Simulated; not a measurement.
The same molecule with X = O, S, Se, Te. PBE0-D4/def2-TZVP geometries, multiplicity 1. Each molecule was computed in one conformer, which needn't be the lowest.

Elements past krypton have def2 core potentials. Scalar relativity is left out up to krypton.

```tsv
X	molecule	mean X–C bond length / Å	mean X–H bond length / Å	HOMO–LUMO gap (PBE/def2-TZVPP) / eV	HOMO energy (PBE/def2-TZVPP) / eV	LUMO energy (PBE0/def2-TZVPP) / eV
O	`C=C(O)Cl`	1.343	0.964	5.15	-5.78	0.36
S	`C=C(S)Cl`	1.752	1.343	4.33	-5.88	-0.59
Se	`C=C(Cl)[SeH]`	1.902	1.469	4.10	-5.73	-0.69
```

Task: Give the row for X = Te, `C=C(Cl)[TeH]`. (Best estimate.)

Result: Computed: 
```tsv
X	molecule	mean X–C bond length / Å	mean X–H bond length / Å	HOMO–LUMO gap (PBE/def2-TZVPP) / eV	HOMO energy (PBE/def2-TZVPP) / eV	LUMO energy (PBE0/def2-TZVPP) / eV
Te	`C=C(Cl)[TeH]`	2.104	1.658	3.40	-5.42	-1.18
```

From O to Te the mean X–C bond length rises at each step, by 0.761 Å in all; the mean X–H bond length rises at each step, by 0.694 Å in all; the HOMO–LUMO gap (PBE/def2-TZVPP) falls at each step, by 1.75 eV in all; the HOMO energy (PBE/def2-TZVPP) isn't monotonic: highest at Te, lowest at S; the LUMO energy (PBE0/def2-TZVPP) falls at each step, by 1.54 eV in all. Bonds lengthen as the atom grows down the group.

Spin–orbit coupling is left out; it splits and shifts lone-pair levels of the heavy atoms by tenths of an eV.

Positive LUMOs are unbound, so they and the gaps depend on the basis.

Wall-clock times of runs on species here (7 atoms): PBE0-D4/def2-TZVPP single point (4 runs), 1.4 to 4.2 s each; PBE0-D4/def2-TZVP relaxation (4 runs), 10 to 41 s each; PBE0-D4/def2-TZVP vibrational analysis (4 runs), 44 s to 2.5 min each. They ran on 2 threads of various Arm Neoverse and Intel Xeon processors. The hosts were shared with other jobs. The program was a development build.
